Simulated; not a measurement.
Two isomers of C2H6O2Si: A = `C=C[SiH](O)O`, B = `C=C(O)[SiH2]O`.

Computed with an electronic-structure code on PBE0-D4/def2-TZVP structures; ΔE is electronic, products minus reactants. CBS: MP2 limit from def2 TZ/QZ plus the TZ coupled-cluster correction, frozen cores. DFT in def2-TZVPP. B3LYP here is the variant with VWN-RPA as its local correlation; programs differ in this. One conformer a species, not always the lowest.

A:

Z-matrix (Å, degrees):
```
Si
C 1 1.850
O 1 1.645 2 111.7
O 1 1.645 2 105.0 3 122.8
H 1 1.482 2 113.5 3 -116.0
C 2 1.331 1 123.3 3 -125.4
H 2 1.089 1 118.4 3 54.2
H 3 0.959 1 116.8 2 49.8
H 4 0.958 1 117.3 2 173.4
H 6 1.087 2 122.2 1 179.5
H 6 1.086 2 121.3 1 -0.5
```

B:

Z-matrix (Å, degrees):
```
Si
O 1 1.645
C 1 1.876 2 111.6
H 1 1.480 2 106.9 3 118.5
H 1 1.488 2 110.8 3 -120.6
H 2 0.959 1 117.0 3 56.3
O 3 1.365 1 112.7 2 -56.8
C 3 1.332 1 123.2 2 124.2
H 7 0.965 3 109.7 1 -179.7
H 8 1.082 3 120.2 1 -2.0
H 8 1.088 3 122.5 1 178.1
```

(1) Which isomer does CCSD(T)/CBS put lower? Give the gap. (Estimate.)

(2) Give E(B) − E(A) in kJ/mol with CCSD(T)/def2-SVP, B3LYP-D4, CCSD(T)/def2-TZVPP, MP2/def2-TZVPP, CCSD/def2-TZVPP, PBE-D4, BLYP-D4. (An estimate is asked.)

(3) Does the order hold for the free energy at 298.15 K (harmonic terms from PBE0-D4)? (An estimate is asked.)

Largest T1 diagnostic: 0.012.

## Answers

(1) Computed: A, by 182.5 kJ/mol.

(2) The program gave: CCSD(T)/def2-SVP 156.4, B3LYP-D4 171.8, CCSD(T)/def2-TZVPP 179.8, MP2/def2-TZVPP 184.8, CCSD/def2-TZVPP 182.1, PBE-D4 158.2, BLYP-D4 165.1. None reverses the order clearly.

(3) The program gave: Yes: G(B) − G(A) = +176.5 kJ/mol, for one conformer each.

From PBE to PBE0 (25 % exact exchange), in def2-TZVPP and without D4, E(B) − E(A) moves by +8.7 kJ/mol. At CCSD(T), def2-SVP lies −26.1 kJ/mol from the extrapolated value and def2-TZVPP −2.7 kJ/mol.

Wall times of runs on species here (11 atoms): BLYP-D4/def2-TZVPP single point (2 runs), 1.5 to 1.8 s each; PBE-D4/def2-TZVPP single point (2 runs), 1.8 to 2.1 s each; B3LYP-D4/def2-TZVPP single point (2 runs), 3.3 to 3.9 s each; CCSD(T)/def2-SVP single point (2 runs), 3.7 to 4.4 s each; PBE0-D4/def2-TZVP vibrational analysis (2 runs), 1.8 to 2.1 min each; CCSD(T)/def2-TZVPP single point (2 runs), 1.9 to 2.3 min each. They ran on 4 threads of Arm Neoverse V2. The hosts were shared, and the program was a development build.
